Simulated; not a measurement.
A nudged elastic band was laid between two geometries of C3H9AlSi (14 atoms, charge 0, multiplicity 1).

All numbers below come from RKS PBE0-D4/STO-3G.

* movable images: 7
* climbing image: yes
* spring: 5.0 eV/Å²
* optimiser: quadratic models (default)
* start path: IDPP
* force threshold: 0.03 eV/Å
* iteration limit: 60
* end points: relaxed

First end point:

```xyz
14
Properties=species:S:1:pos:R:3
C -2.038 0.347 0.438
C -0.590 0.711 0.075
Al 0.717 1.447 1.247
Si 0.848 -0.548 0.344
C 1.716 -1.106 -1.226
H -2.694 1.232 0.455
H -2.105 -0.122 1.430
H -2.479 -0.363 -0.279
H -0.561 1.142 -0.935
H 1.077 2.631 2.096
H 0.395 -1.720 1.069
H 1.081 -1.776 -1.816
H 2.643 -1.646 -1.003
H 1.978 -0.257 -1.866
```

Last end point:

```xyz
14
Properties=species:S:1:pos:R:3
C -2.014 -0.080 0.633
C -0.738 0.556 0.061
Al 0.443 1.726 0.987
Si 0.981 -0.288 0.301
C 1.823 -0.828 -1.289
H -2.865 0.621 0.625
H -1.877 -0.407 1.674
H -2.329 -0.968 0.062
H -0.906 0.837 -0.988
H 0.571 3.063 1.658
H 0.890 -1.429 1.191
H 1.824 -0.028 -2.037
H 1.317 -1.691 -1.734
H 2.866 -1.113 -1.115
```

Question: What changes between the two ends?

Answer: No bond is made or broken. The dihedral Al3–Si4–C5–H14 goes from -16 to 105°. The two ends are copies of one structure, up to a mirror image or an exchange of like atoms.

Question: Give the energies along the band, and the barrier.

Answer: The run converged. The highest image is number 4 of 0 to 8, 0.8 kcal/mol above the ends, which have the same energy within 2 meV. A vibrational analysis at the climbing image gives one clearly imaginary mode, 114i cm⁻¹: a first-order saddle point. Limits of this set-up: minimal basis.

| image | path coordinate (Å) | energy (kcal/mol) | dihedral Al3–Si4–C5–H14 (°) |
| --- | --- | --- | --- |
| 0 | 0.00 | 0.0 | -16 |
| 1 | 0.44 | 0.1 | 0 |
| 2 | 0.89 | 0.4 | 15 |
| 3 | 1.33 | 0.6 | 30 |
| 4 | 1.78 | 0.8 | 45 |
| 5 | 2.22 | 0.6 | 60 |
| 6 | 2.67 | 0.4 | 75 |
| 7 | 3.11 | 0.1 | 90 |
| 8 | 3.56 | 0.0 | 105 |

Question: What is the geometry of the highest image?

Answer: 
```xyz
14
Properties=species:S:1:pos:R:3:forces:R:3
C -2.022 -0.021 0.617 0.00 0.00 0.00
C -0.722 0.584 0.064 0.00 -0.01 0.00
Al 0.490 1.711 1.003 0.00 0.01 0.00
Si 0.970 -0.314 0.305 -0.01 0.00 0.00
C 1.808 -0.884 -1.283 0.01 -0.01 -0.01
H -2.851 0.705 0.610 0.00 0.00 0.00
H -1.904 -0.364 1.655 0.00 0.00 0.00
H -2.357 -0.892 0.032 0.00 0.00 0.00
H -0.872 0.882 -0.983 0.00 0.00 0.00
H 0.661 3.042 1.674 0.00 0.00 0.00
H 0.831 -1.445 1.201 0.00 0.00 0.00
H 1.127 -0.819 -2.138 0.00 0.00 0.00
H 2.131 -1.926 -1.199 0.00 0.00 0.00
H 2.695 -0.290 -1.529 0.00 0.00 0.00
```

Question: What are the harmonic wavenumbers there?

Answer: 114i, 112, 164, 215, 235, 261, 415, 523, 572, 689, 733, 766, 803, 861, 962, 1016, 1027, 1081, 1205, 1224, 1448, 1523, 1605, 1718, 1720, 1724, 1730, 2492, 2645, 3316, 3351, 3373, 3473, 3490, 3522, 3531 cm⁻¹.

The band took 4 iterations and roughly 60 core-seconds.

The run took 58 s on 1 thread of AMD EPYC 9R14 (Zen 4) (shared host), peak memory 0.14 GiB.
